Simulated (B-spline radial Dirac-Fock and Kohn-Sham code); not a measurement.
**Scattering functions of Bk⁷⁸⁺**

System: Bk⁷⁸⁺, [Ar] 3d1.

Input file task.json (cfg lists n, l and occupation; rrms is the nuclear radius in fm):

```json
{"items": [{
  "Z": 97,
  "q": 78,
  "cfg": [[1, 0, 2], [2, 0, 2], [2, 1, 6], [3, 0, 2], [3, 1, 6], [3, 2, 1]],
  "A": 247,
  "rrms": 5.8153,
  "do": ["scatter"],
  "s": [0.0, 0.05, 0.1, 0.15, 0.2, 0.25, 0.3, 0.35, 0.4, 0.45, 0.5, 0.6, 0.7, 0.8, 0.9, 1.0, 1.1, 1.2, 1.4, 1.6, 1.8, 2.0, 2.5, 3.0, 3.5, 4.0, 5.0, 6.0],
  "pz": [0, 0.1, 0.14, 0.2, 0.28, 0.4, 0.57, 0.8, 1.1, 1.6, 2.3, 3.2, 4.5, 6.4, 9.0, 13.0, 18.0, 26.0, 36.0, 51.0, 72.0],
  "hv_scatter": [1000, 5000, 10000, 17479.3, 50000, 100000, 500000, 1000000]
}]}
```

Command: `python xray_run.py task.json out`

The computed values come from a radial finite-basis atomic code: Dirac-Fock densities. f₀ is the Fourier transform of the spherical electron density, S the Waller-Hartree incoherent function, and s = sin θ/λ. The electron scattering factor follows from the Mott-Bethe formula f_e = 0.023934 Å⁻¹·(Z − f₀)/s².

```
s (Å⁻¹)      f₀       S  f_e (Å)
      0  19.000   0.000        –
   0.05  18.996   0.004  746.776
    0.1  18.985   0.016  186.720
   0.15  18.967   0.036   83.006
    0.2  18.941   0.064   46.706
   0.25  18.908   0.099   29.905
    0.3  18.868   0.142   20.778
   0.35  18.821   0.193   15.275
    0.4  18.767   0.251   11.703
   0.45  18.706   0.317    9.254
    0.5  18.638   0.389    7.502
    0.6  18.482   0.555    5.220
    0.7  18.300   0.746    3.844
    0.8  18.094   0.960    2.951
    0.9  17.864   1.196    2.338
      1  17.614   1.451    1.900
    1.1  17.343   1.723    1.576
    1.2  17.054   2.009    1.329
    1.4  16.430   2.614    0.984
    1.6  15.756   3.248    0.760
    1.8  15.047   3.896    0.605
      2  14.318   4.542    0.495
    2.5  12.501   6.094    0.324
      3  10.824   7.489    0.229
    3.5   9.393   8.701    0.171
      4   8.245   9.739    0.133
      5   6.691  11.365    0.086
      6   5.768  12.562    0.061
```

f₀ starts at the number of electrons, 19, and has fallen to half at s ≈ 3.46 Å⁻¹. The sum of ⟨r²⟩ over the electrons is 0.1996 bohr². For an ion f_e diverges as s goes to zero, because of the net charge.
